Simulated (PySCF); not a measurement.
# Computed vibrations of [La(mal)]2+

[La(mal)]2+ (singlet). PySCF 2.14.0, RKS PBE0, La lcecp-1-SVP with ECP46, O def2-SVP, C def2-SVP, H def2-SVP; non-relativistic Hamiltonian with scalar-relativistic core potentials where named; density fitting; no spin-orbit coupling. Central differences of gradients.

```xyz
9

La    0.0000    0.0000   -0.8781
O     1.3155    0.0000    0.8513
O    -1.3155    0.0000    0.8513
C     1.2198    0.0000    2.1467
C    -1.2198    0.0000    2.1467
C     0.0000    0.0000    2.8196
H     2.1727    0.0000    2.6986
H    -2.1727    0.0000    2.6986
H     0.0000    0.0000    3.9119
```

Run from Python with OMP_NUM_THREADS=2. Where DIIS fails, smearing, a level shift and second-order steps follow.
It took 2.5 min on 2 threads of Arm Neoverse V1, on a shared host.

Q: What are the harmonic wavenumbers and infrared intensities?

A: Modes are labelled in C2v; negative numbers are unstable modes, those under 60 cm⁻¹ near the noise; a finer grid moves soft modes by up to 10 cm⁻¹.
```csv
cm⁻¹,km/mol,symmetry
157,29.8,b1
258,0.0,a2
291,12.1,a1
333,7.9,b2
420,54.3,b1
494,34.3,b2
504,62.0,a1
842,13.5,b1
904,8.6,a1
1034,4.0,b1
1053,0.0,a2
1059,39.6,a1
1134,17.3,b2
1257,173.4,b2
1363,283.9,a1
1412,11.5,b2
1576,361.1,b2
1618,306.6,a1
3178,0.3,a1
3180,23.8,b2
3248,55.3,a1
```

Q: Is this a minimum?

A: Yes. Ideal gas at 298.15 K and 1 bar: S = 328.9 J/(mol K), Cp = 90.5 J/(mol K), H − H(0 K) = 17.6 kJ/mol (rigid rotor, harmonic modes, spin degeneracy alone).
